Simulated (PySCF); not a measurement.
Working out the ionisation energy of Rn+

Rn+ [Xe] 4f14 5d10 6s2 6p5 (2P) → Rn(2+) [Xe] 4f14 5d10 6s2 6p4 (3P). Calculation: PySCF 2.14, in aug-cc-pVQZ-PP with ECP60MDF; a scalar-relativistic core potential. Frozen: 5s2 5p6 5d10. Energies in hartree (1 hartree = 27.21139 eV):

```json
{"part": "UHF", "Rn+ (lower)": "-287.148509", "Rn(2+) (upper)": "-286.456402"}
{"part": "CCSD correlation", "Rn+ (lower)": "-0.134162", "Rn(2+) (upper)": "-0.102550"}
{"part": "(T)", "Rn+ (lower)": "-0.003947", "Rn(2+) (upper)": "-0.002536"}
```

What does Hartree-Fock give?

(-286.456402) − (-287.148509) = 0.692107 hartree = 18.833 eV.

What do CCSD and CCSD(T) give?

The CCSD correlation energies differ by 0.031612 hartree = 0.860 eV and the triples by 0.001411 hartree = 0.038 eV, so CCSD gives 19.693 eV and CCSD(T) 19.731 eV.

Reference: 18.99 ± 0.06 eV (theoretical estimate listed by NIST; NIST Atomic Spectra Database, ionization energies), between the lowest levels; spin-orbit coupling is absent from the calculation.

What remains against the reference includes basis incompleteness, the frozen core and higher excitations.
